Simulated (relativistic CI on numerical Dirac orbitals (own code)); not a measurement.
# What each ingredient does to the levels of Ds35+

Base calculation: Dirac-Coulomb-Breit CI, KLI orbitals optimised for each configuration, model QED (radiative potential, 1s self-energy scaled to tabulated hydrogen-like ionisation energies), unscaled Slater integrals.

CI space (outside the closed core [Kr] 4d10 4f14): 5s²5p⁶5d⁷, 5s²5p⁶5d⁶5f, 5s²5p⁵5d⁸, 5s²5p⁴5d⁹, 5s²5p⁶5d⁶6s, 5s²5p⁶5d⁶5g, 5s5p⁶5d⁸, 5s²5p⁶5d⁵5f6s, 5s²5p⁶5d⁶6p, 5s²5p⁶5d⁵6s², 5p⁶5d⁹, 5s²5p⁶5d⁶6d, 5s²5p⁶5d⁵6p², 5s5p⁵5d⁹, 5s²5p⁶5d⁶7s, 5s5p⁶5d⁶6s². Levels of other configurations are missing.

Variants: (1) P86 correlation estimate; (2) QED terms removed; (3) one mean potential for all configurations. Shifts of the energy above 5s²5p⁶5d⁷ ⁴F9/2, in cm⁻¹, for the lowest level and the first level of each name with at least 55 % of one term (blank where a level changes its place among those of its configuration and J or its character, or is not in the variant):

```csv
Level,Base,Δ(1),Δ(2),Δ(3)
5s²5p⁶5d⁷ ⁴F9/2,0,0,0,0
5s²5p⁶5d⁷ ⁴F7/2,263848,0,-498,-47
5s²5p⁶5d⁷ ⁴P5/2,292388,+2,-498,-48
5s²5p⁶5d⁷ ²H11/2,307045,0,-495,-54
5s²5p⁶5d⁷ ²F7/2,320988,+3,-494,-52
5s²5p⁶5d⁷ ²F5/2,327667,+4,-485,-52
5s²5p⁶5d⁷ ²D3/2,373483,+6,-480,-52
5s²5p⁶5d⁷ ⁴F5/2,546564,0,-988,-93
5s²5p⁶5d⁷ ²H9/2,573832,0,-991,-101
5s²5p⁵5d⁸ ⁴G°11/2,1554906,+881,+2810,-1920
```

At this charge energies of transitions that change n are usually good to better than 1 %, and those within a shell (Δn = 0) to a few per cent. Terms inside the open d or f shell come out 10 to 20 % too wide with unscaled integrals.

Ionisation energy from the two ground configurations alone: base 1208.6 eV; P86 correlation estimate 1210.71 eV. The NIST ASD value (theoretical) is 1208 eV.

LS names give the leading component of a level, which can be under half, so a name can repeat, a term be missing and a line seem to break the LS rules.

Run times: 4 timed runs behind this took 0.98 to 1.7 s of wall time each, on one thread (processor not recorded).
